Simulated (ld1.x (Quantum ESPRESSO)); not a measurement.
# iron PAW: all-electron and pseudo phase curves

Fe, PAW, made with ld1.x (Quantum ESPRESSO) 7.5 (LDA (PZ), scalar-relativistic). Core [Ne], reference 3s2 3p6 3d6 4s2 4p0. Waves: 3s (bound): rcut 1.10, rcutus 1.55 bohr; 4s (bound): rcut 1.10, rcutus 1.55 bohr; 3p (bound): rcut 1.20, rcutus 1.40 bohr; 4p (bound, empty): rcut 1.20, rcutus 1.40 bohr; 3d (bound): rcut 1.80, rcutus 2.05 bohr; 3d channel at -0.06 Ry: rcut 1.80, rcutus 2.05 bohr. Local part: all-electron potential smoothed inside 1.50 bohr (lloc = -1). Core correction: a·sin(br)/r model core, default radius (ld1.x builds one for every PAW set, though the input has nlcc=.false.). Augmentation charge: BESSEL, radius 0.85 bohr.

The phase is arctan(r·u′/u) with u = r·R(r), unwrapped; energies in Ry, scanned from -9 to 5 Ry. A pole is an energy at which the radial function vanishes at the test radius. The pseudo phase is shifted by a multiple of π to meet the all-electron one at the reference energy, and phase errors are pseudo minus all-electron; the curves can meet again beyond the range given. Levels narrower than the energy grid can be missing from the lists of poles.

For each channel, where are the poles, and over which energies does the pseudopotential scatter like the atom?

```
channel  radius (bohr)  reference energy (Ry)  poles, all-electron  poles, pseudo  unbroken range about the reference energy with phases within 0.05 rad  phase error 1 Ry above the reference energy (rad)
      s           2.25                  -0.40          -6.84, 2.92    -6.84, 2.82                                                             above -3.6                                             -0.004
      p           2.25                  -0.11          -4.35, 4.09    -4.35, 4.05                                                        the whole range                                             -0.001
      d           2.25                  -0.57                -0.32          -0.32                                                        the whole range                                             -0.000
```

The ghost test of this file was not conclusive. Its overlap operator is not positive definite in a basis up to 400 Ry (lowest eigenvalue s -0.50), so the file is unfit for use: the generalised eigenproblem breaks down once the basis is large enough, and its test numbers describe a broken file.

Phases in the p channel:

| E (Ry) | all-electron | pseudo |
| --- | --- | --- |
| -9.00 | 1.415 | 1.415 |
| -8.76 | 1.413 | 1.413 |
| -8.52 | 1.410 | 1.410 |
| -8.28 | 1.408 | 1.408 |
| -8.04 | 1.405 | 1.405 |
| -7.80 | 1.402 | 1.402 |
| -7.56 | 1.399 | 1.399 |
| -7.32 | 1.395 | 1.395 |
| -7.08 | 1.392 | 1.392 |
| -6.84 | 1.388 | 1.388 |
| -6.60 | 1.383 | 1.383 |
| -6.36 | 1.379 | 1.379 |
| -6.12 | 1.373 | 1.373 |
| -5.88 | 1.367 | 1.367 |
| -5.64 | 1.360 | 1.360 |
| -5.40 | 1.351 | 1.351 |
| -5.16 | 1.339 | 1.339 |
| -4.92 | 1.319 | 1.318 |
| -4.68 | 1.267 | 1.267 |
| -4.44 | -0.613 | -0.613 |
| -4.20 | -1.712 | -1.712 |
| -3.96 | -1.761 | -1.761 |
| -3.72 | -1.783 | -1.783 |
| -3.48 | -1.799 | -1.799 |
| -3.24 | -1.813 | -1.813 |
| -3.00 | -1.827 | -1.827 |
| -2.76 | -1.841 | -1.841 |
| -2.52 | -1.856 | -1.856 |
| -2.28 | -1.873 | -1.873 |
| -2.04 | -1.893 | -1.893 |
| -1.80 | -1.915 | -1.915 |
| -1.56 | -1.942 | -1.942 |
| -1.32 | -1.973 | -1.973 |
| -1.08 | -2.012 | -2.012 |
| -0.84 | -2.062 | -2.062 |
| -0.60 | -2.126 | -2.126 |
| -0.36 | -2.213 | -2.213 |
| -0.12 | -2.335 | -2.335 |
| 0.12 | -2.514 | -2.514 |
| 0.36 | -2.776 | -2.777 |
| 0.60 | -3.136 | -3.136 |
| 0.84 | -3.531 | -3.531 |
| 1.08 | -3.860 | -3.861 |
| 1.32 | -4.092 | -4.093 |
| 1.56 | -4.250 | -4.251 |
| 1.80 | -4.359 | -4.360 |
| 2.04 | -4.438 | -4.439 |
| 2.28 | -4.498 | -4.499 |
| 2.52 | -4.545 | -4.546 |
| 2.76 | -4.582 | -4.584 |
| 3.00 | -4.614 | -4.615 |
| 3.24 | -4.640 | -4.642 |
| 3.48 | -4.663 | -4.666 |
| 3.72 | -4.684 | -4.687 |
| 3.96 | -4.703 | -4.706 |
| 4.20 | -4.720 | -4.723 |
| 4.44 | -4.736 | -4.740 |
| 4.68 | -4.752 | -4.756 |
| 4.92 | -4.767 | -4.772 |

Time and hardware: the run behind this took 3.1 s on one thread (processor not recorded).
